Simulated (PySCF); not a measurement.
Saddle point of CH5BFN, closed shell (CH₅BFN ([CH3][B]([NH2])[F]) → BNHF ([NH][B][F]) + CH₄; bonds formed: C2–H4; bonds broken: B1–C2, N3–H4), PBE0-D4/def2-TZVP structure:

| atom | x (Å) | y (Å) | z (Å) |
| --- | --- | --- | --- |
| B1 | -0.7811 | -0.3136 | -0.0422 |
| C2 | 0.6351 | 0.8415 | 0.0344 |
| N3 | -0.3139 | -1.5575 | -0.0184 |
| H4 | 0.6270 | -0.4403 | 0.0346 |
| F5 | -1.8818 | 0.4281 | -0.0998 |
| H6 | 1.7185 | 0.6710 | 0.0904 |
| H7 | 0.4511 | 1.4023 | -0.8800 |
| H8 | 0.3570 | 1.4011 | 0.9255 |
| H9 | -0.8121 | -2.4326 | -0.0445 |

Energies are electronic, without zero-point energy. Barriers and step energies count from the start structure reached by relaxing down the imaginary mode; all methods use the PBE0-D4 structures, on which another method's saddle can fall below an end. Program: PySCF 2.14 with density fitting (its default auxiliary sets; JK sets also for MP2 and CCSD(T)). Basis: def2-TZVPP, with def2-QZVPP for the basis limit. Cores are frozen in the correlated methods. B3LYP uses VWN-RPA correlation. Extrapolation: Hartree–Fock as exp(−7.88 √X), correlation as X^−2.97.

```tsv
method	barrier (kJ/mol)	step energy (kJ/mol)
SPW92	307.9	224.0
PBE-D4	320.6	194.1
r2SCAN-D4	339.4	202.6
PBE0-D4	345.5	208.4
B3LYP-D4	353.3	187.3
BHLYP-D4	?	202.8
wB97M-V	?	198.8
HF	?	195.8
MP2	350.5	193.0
CCSD	372.3	197.8
CCSD(T)	359.3	195.5
```

(1) Fill in the withheld barriers. (Judge from chemistry; the value comes from the calculation.)

The T1 diagnostic stays at or below 0.014.

Results:

(1) By the calculation: BHLYP-D4 382.2; HF 425.3; wB97M-V 354.2 kJ/mol. Each is the energy of the saddle less that of the start structure, by the same method.

For comparison, the barrier by CCSD(T) at an estimated basis limit (MP2 extrapolated from triple and quadruple zeta, plus CCSD(T) − MP2 in triple zeta) is 356.4 kJ/mol.

Labels in which every atom is bracketed show which atoms are joined, not bond orders.

For scale, one of the runs: CCSD(T)/def2-TZVPP, 194 basis functions, launched by `OMP_NUM_THREADS=4 python run.py`. The run took 2.8 min on 4 CPU threads of an Intel Xeon (shared host), with 2.5 GiB of host memory at its peak.
